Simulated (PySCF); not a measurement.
C₃H₄BrCl. Atoms are numbered in the order given.

```xyz
9

C     -1.0944    -2.7007     0.0000
C     -1.1259    -1.2051     0.0000
C     -0.0571    -0.3963     0.0000
Cl     1.5841    -0.9658     0.0000
Br    -0.2245     1.4920     0.0000
H     -1.6188    -3.0955    -0.8866
H     -0.0652    -3.0827     0.0000
H     -1.6188    -3.0955     0.8866
H     -2.1032    -0.7134     0.0000
```

Geometry optimised at TPSSh-D3(BJ)/def2-SVP.

The numbers are results of PBE/def2-TZVP (PySCF), not measurements.

ESP charges are fitted to the potential on shells at 1.4 to 2.0 van der Waals radii. Atomic charges (e):

| atom | IAO | Löwdin | meta-Löwdin | ESP fit | Mulliken |
|---|---|---|---|---|---|
| C1 | -0.43 | -0.30 | -0.35 | -0.35 | -0.31 |
| C2 | -0.16 | -0.24 | -0.12 | 0.14 | -0.15 |
| C3 | -0.12 | -0.74 | -0.06 | -0.21 | 0.05 |
| Cl4 | 0.01 | 0.40 | -0.01 | 0.02 | -0.06 |
| Br5 | 0.04 | 0.33 | 0.00 | -0.02 | -0.04 |
| H6 | 0.16 | 0.14 | 0.13 | 0.12 | 0.13 |
| H7 | 0.16 | 0.13 | 0.13 | 0.11 | 0.13 |
| H8 | 0.16 | 0.14 | 0.13 | 0.12 | 0.13 |
| H9 | 0.17 | 0.15 | 0.14 | 0.07 | 0.14 |

Computed Mayer and Wiberg (Löwdin basis) orders of the bonds:
```tsv
bond	Mayer	Wiberg
C1–C2	1.00	1.32
C2–C3	1.81	2.03
C3–Cl4	1.15	1.71
C3–Br5	1.08	1.63
C1–H6	0.95	0.88
C1–H7	0.96	0.89
C1–H8	0.95	0.88
C2–H9	0.93	0.81
```
